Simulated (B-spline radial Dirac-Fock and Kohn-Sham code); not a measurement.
**X-ray lines that fill the M5 vacancy in Th³⁺**

System: the Th³⁺ ion in the configuration [Rn] 5f1.

Input of the calculation (task.json; shells as n, l, electrons):

```json
{"items": [{
  "Z": 90,
  "q": 3,
  "cfg": [[1, 0, 2], [2, 0, 2], [2, 1, 6], [3, 0, 2], [3, 1, 6], [3, 2, 10], [4, 0, 2], [4, 1, 6], [4, 2, 10], [4, 3, 14], [5, 0, 2], [5, 1, 6], [5, 2, 10], [5, 3, 1], [6, 0, 2], [6, 1, 6]],
  "A": 232,
  "rrms": 5.7848,
  "do": ["binding", "quiet", "decay"],
  "holes": ["K", "L1", "L2", "L3", "M1", "M2", "M3", "M4", "M5", "N1", "N2", "N3", "N4", "N5", "N6", "N7"]
}]}
```

Command: `python xray_run.py task.json out`

Level of theory: independent-particle radiative and Coulomb Auger rates from relativistic LDA hole-state orbitals, with Dirac-Fock energies; a radial B-spline solver.

| line | multipole | energy (eV) | rate (s⁻¹) | share (%) |
| --- | --- | --- | --- | --- |
| M5-N3 | E1 | 2360.7 | 6.09e+12 | 2.80 |
| M5-N6 | E1 | 2989.6 | 1.01e+13 | 4.66 |
| M5-N7 | E1 | 2998.8 | 1.99e+14 | 91.2 |
| M5-O3 | E1 | 3144.7 | 1.37e+12 | 0.631 |
| M5-P3 | E1 | 3316.2 | 2.46e+11 | 0.113 |
| M5-O7 | E1 | 3335.1 | 1.14e+12 | 0.523 |

The listed lines hold 99.9 % of the radiative rate. The radiative width is 0.143 eV in the length form and 0.144 eV in the velocity form; the two differ because the transition energies are not eigenvalue differences of the potential that gave the orbitals.
